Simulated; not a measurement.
Species: Rn57+. Configuration: [Ar] 3d10 4s1. Calculated with a radial shooting solver on a logarithmic mesh with Libxc functionals: non-relativistic Kohn-Sham, TPSS, spin-polarised, spherical densities, point nucleus; open shells are filled with parallel spins first (spin-orbit coupling, left out, can overturn this in heavy ions); meta-GGA in the generalised Kohn-Sham scheme; relativity is left out, which matters for an element this heavy.

Normalised radial functions P(r) = r R(r), r in bohr:

```
   r/bohr * 3d down, o 4s up (the largest magnitude, 2.66, reaches the edge; | marks zero, & curves that meet)
0.0009424                             *o
 0.001188                             * o
 0.001511                             * o
 0.001921                             *  o
 0.002442                             *  o
 0.003104                             *   o
 0.003914                             *   o
 0.004976                             *    o
 0.006326                             *     o
 0.008042                             *     o
  0.01022                             *     o
    0.013                             |*   o
  0.01639                             |* o
  0.02083                             |o*
  0.02649                           o |  *
  0.03367                       o     |    *
   0.0428                    o        |        *
  0.05398                    o        |            *
  0.06862                       o     |                 *
  0.08724                             | o                     *
   0.1109                             |         o                *
    0.141                             |            o             *
   0.1778                             |       o              *
    0.226                        o    |              *
   0.2873           o                 |       *
   0.3653        o                    |  *
   0.4643               o             |*
   0.5856                       o     *
   0.7444                            o*
   0.9464                             &
```

3d down: eigenvalue -6030.5 eV, 0 radial nodes, <r> = 0.148 bohr, 90 % of the charge inside 0.227 bohr. 4s up: eigenvalue -3437.9 eV, 3 radial nodes at r = 0.0223, 0.0831, 0.209 bohr, <r> = 0.344 bohr, 90 % of the charge inside 0.483 bohr.

The calculation behind this took 0.17 s (wall time) on one thread (processor not recorded).
